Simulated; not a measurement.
Problem. The table gives one normalised radial function P(r) = r R(r) of Cm41+ in [Kr] 4d10 4f9 (r in bohr). Calculated with a radial shooting solver on a logarithmic mesh with Libxc functionals: scalar-relativistic Kohn-Sham, PBEsol, spin-polarised, spherical densities, point nucleus; open shells are filled with parallel spins first (spin-orbit coupling, left out, can overturn this in heavy ions).

r,P
0.0009499,0.3388
0.001208,0.3891
0.001535,0.4427
0.001967,0.4992
0.002501,0.5513
0.003179,0.5953
0.004042,0.6230
0.005138,0.6234
0.006531,0.5826
0.008303,0.4851
0.01056,0.3172
0.01342,0.0727
0.01706,-0.2366
0.02169,-0.5687
0.02779,-0.8478
0.03533,-0.9333
0.04491,-0.7152
0.05709,-0.1507
0.07258,0.6241
0.09226,1.2470
0.1173,1.2540
0.1491,0.4131
0.1895,-0.9445
0.241,-2.0149
0.3088,-2.1471
0.3925,-1.4627
0.499,-0.6511
0.6344,-0.1792
0.8064,-0.0276
1.025,-0.0021

Which n and l does it have? It may be an empty orbital.

Solution. n = 4, l = 0: the number of nodes gives n - l - 1 = 3, the rise at small r (about r^(l+1), flatter next to the nucleus through relativity) gives l, and the extent must fit the shell. The curve is that of 4s down; the table hardly tells the two spins apart. 4s down: eigenvalue -3092.8 eV, 3 radial nodes at r = 0.0143, 0.0600, 0.161 bohr, <r> = 0.291 bohr, 90 % of the charge inside 0.414 bohr.

The calculation behind this took 0.31 s of wall time on one thread (processor not recorded).
